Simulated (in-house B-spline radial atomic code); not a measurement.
Levels of two electrons outside the [Ar] 3d10 core along the 30-electron series, above the ground level 4s2 J0; labels give the leading configuration and J, and a prime marks the next level of the same label. Computed with a B-spline radial code for spherical atoms: configuration interaction with many-body perturbation theory for the core, Breit and QED.

```json
{"ion": "Au49+", "Z": "79", "first ionisation energy (eV)": "2874.1", "excitation of 4p2 J0 (eV)": "222.87", "core correlation Breit and QED part of 4p2 J0 (eV)": "-1.1515", "excitation of 4s4p J2 (eV)": "239.42", "core correlation Breit and QED part of 4s4p J2 (eV)": "-1.0962", "excitation of 4s4p J0 (eV)": "97.848", "core correlation Breit and QED part of 4s4p J0 (eV)": "0.10486", "excitation of 4p2 J1 (eV)": "357.43", "core correlation Breit and QED part of 4p2 J1 (eV)": "-2.1483"}
{"ion": "Hg50+", "Z": "80", "first ionisation energy (eV)": "2985.0", "excitation of 4p2 J0 (eV)": "228.16", "core correlation Breit and QED part of 4p2 J0 (eV)": "-1.184", "excitation of 4s4p J2 (eV)": "251.58", "core correlation Breit and QED part of 4s4p J2 (eV)": "-1.1981", "excitation of 4s4p J0 (eV)": "100.21", "core correlation Breit and QED part of 4s4p J0 (eV)": "0.094779", "excitation of 4p2 J1 (eV)": "372.35", "core correlation Breit and QED part of 4p2 J1 (eV)": "-2.2686"}
{"ion": "Tl51+", "Z": "81", "first ionisation energy (eV)": "3098.3", "excitation of 4p2 J0 (eV)": "233.51", "core correlation Breit and QED part of 4p2 J0 (eV)": "-1.2152", "excitation of 4s4p J2 (eV)": "264.31", "core correlation Breit and QED part of 4s4p J2 (eV)": "-1.3057", "excitation of 4s4p J0 (eV)": "102.61", "core correlation Breit and QED part of 4s4p J0 (eV)": "0.085369", "excitation of 4p2 J1 (eV)": "387.88", "core correlation Breit and QED part of 4p2 J1 (eV)": "-2.3937"}
{"ion": "Pb52+", "Z": "82", "first ionisation energy (eV)": "3214.2", "excitation of 4p2 J0 (eV)": "238.93", "core correlation Breit and QED part of 4p2 J0 (eV)": "-1.2455", "excitation of 4s4p J2 (eV)": "277.65", "core correlation Breit and QED part of 4s4p J2 (eV)": "-1.419", "excitation of 4s4p J0 (eV)": "105.03", "core correlation Breit and QED part of 4s4p J0 (eV)": "0.076334", "excitation of 4p2 J1 (eV)": "404.05", "core correlation Breit and QED part of 4p2 J1 (eV)": "-2.5242"}
{"ion": "Bi53+", "Z": "83", "first ionisation energy (eV)": "3332.5", "excitation of 4p2 J0 (eV)": "244.4", "core correlation Breit and QED part of 4p2 J0 (eV)": "-1.2752", "excitation of 4s4p J2 (eV)": "291.62", "core correlation Breit and QED part of 4s4p J2 (eV)": "-1.5385", "excitation of 4s4p J0 (eV)": "107.49", "core correlation Breit and QED part of 4s4p J0 (eV)": "0.067613", "excitation of 4p2 J1 (eV)": "420.88", "core correlation Breit and QED part of 4p2 J1 (eV)": "-2.6604"}
{"ion": "Po54+", "Z": "84", "first ionisation energy (eV)": "3453.4", "excitation of 4p2 J0 (eV)": "249.93", "core correlation Breit and QED part of 4p2 J0 (eV)": "-1.3048", "excitation of 4s4p J2 (eV)": "306.24", "core correlation Breit and QED part of 4s4p J2 (eV)": "-1.6641", "excitation of 4s4p J0 (eV)": "109.96", "core correlation Breit and QED part of 4s4p J0 (eV)": "0.05896", "excitation of 4p2 J1 (eV)": "438.39", "core correlation Breit and QED part of 4p2 J1 (eV)": "-2.8027"}
{"ion": "At55+", "Z": "85", "first ionisation energy (eV)": "3576.9", "excitation of 4p2 J0 (eV)": "255.56", "core correlation Breit and QED part of 4p2 J0 (eV)": "-1.3334", "excitation of 4s4p J2 (eV)": "321.58", "core correlation Breit and QED part of 4s4p J2 (eV)": "-1.7972", "excitation of 4s4p J0 (eV)": "112.49", "core correlation Breit and QED part of 4s4p J0 (eV)": "0.050777", "excitation of 4p2 J1 (eV)": "456.66", "core correlation Breit and QED part of 4p2 J1 (eV)": "-2.9518"}
{"ion": "Rn56+", "Z": "86", "first ionisation energy (eV)": "3702.9", "excitation of 4p2 J0 (eV)": "261.14", "core correlation Breit and QED part of 4p2 J0 (eV)": "-1.3568", "excitation of 4s4p J2 (eV)": "337.57", "core correlation Breit and QED part of 4s4p J2 (eV)": "-1.935", "excitation of 4s4p J0 (eV)": "114.99", "core correlation Breit and QED part of 4s4p J0 (eV)": "0.045139", "excitation of 4p2 J1 (eV)": "475.57", "core correlation Breit and QED part of 4p2 J1 (eV)": "-3.103"}
{"ion": "Fr57+", "Z": "87", "first ionisation energy (eV)": "3831.6", "excitation of 4p2 J0 (eV)": "266.88", "core correlation Breit and QED part of 4p2 J0 (eV)": "-1.3824", "excitation of 4s4p J2 (eV)": "354.38", "core correlation Breit and QED part of 4s4p J2 (eV)": "-2.0823", "excitation of 4s4p J0 (eV)": "117.57", "core correlation Breit and QED part of 4s4p J0 (eV)": "0.038485", "excitation of 4p2 J1 (eV)": "495.37", "core correlation Breit and QED part of 4p2 J1 (eV)": "-3.2648"}
{"ion": "Ra58+", "Z": "88", "first ionisation energy (eV)": "3963.0", "excitation of 4p2 J0 (eV)": "272.67", "core correlation Breit and QED part of 4p2 J0 (eV)": "-1.4055", "excitation of 4s4p J2 (eV)": "371.96", "core correlation Breit and QED part of 4s4p J2 (eV)": "-2.2369", "excitation of 4s4p J0 (eV)": "120.17", "core correlation Breit and QED part of 4s4p J0 (eV)": "0.033043", "excitation of 4p2 J1 (eV)": "515.97", "core correlation Breit and QED part of 4p2 J1 (eV)": "-3.4327"}
{"ion": "Ac59+", "Z": "89", "first ionisation energy (eV)": "4097.2", "excitation of 4p2 J0 (eV)": "278.59", "core correlation Breit and QED part of 4p2 J0 (eV)": "-1.4276", "excitation of 4s4p J2 (eV)": "390.41", "core correlation Breit and QED part of 4s4p J2 (eV)": "-2.3997", "excitation of 4s4p J0 (eV)": "122.83", "core correlation Breit and QED part of 4s4p J0 (eV)": "0.02814", "excitation of 4p2 J1 (eV)": "537.5", "core correlation Breit and QED part of 4p2 J1 (eV)": "-3.6081"}
```

Timing: 11 timed runs behind this took 34 s to 2.9 min of wall time each (median 1.7 min), on one thread (processor not recorded).
